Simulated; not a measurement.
Values are calculated unless marked as measured or tabulated.
All-electron atom: the rubidium ion Rb36+ in 1s1.

Level of theory: scalar-relativistic Kohn-Sham, SCAN, spin-polarised, spherical densities, finite nucleus; open shells are filled with parallel spins first (spin-orbit coupling, left out, can overturn this in heavy ions); meta-GGA in the generalised Kohn-Sham scheme; Fermi nuclear charge, rms radius 4.2036 fm (a radial shooting solver on a logarithmic mesh with Libxc functionals).

Energy parts (eV):
part                      energy
total                 -18979.415
kinetic                19711.812
electron-nucleus      -38690.832
Hartree                  323.442
exchange-correlation    -323.838

Orbitals (lengths in bohr, moments of r in powers of bohr; r(max) is where P^2 peaks):
orbital,occ.,eigenvalue (eV),r(max)
1s up,1,-18765.52,0.02601

The highest occupied level is 1s up at -18765.5 eV. For comparison, the ionisation energy in NIST's Atomic Spectra Database is 18965.5 eV (theoretical). In exact Kohn-Sham theory the highest level is minus the ionisation energy, but local and semilocal functionals leave it too shallow, through self-interaction and a potential that decays too fast; potentials with the right tail come closer. The density falls to 0.001 e/bohr^3 at r = 0.22 bohr.

The calculation behind this needed 0.14 s of wall time on one thread (processor not recorded).
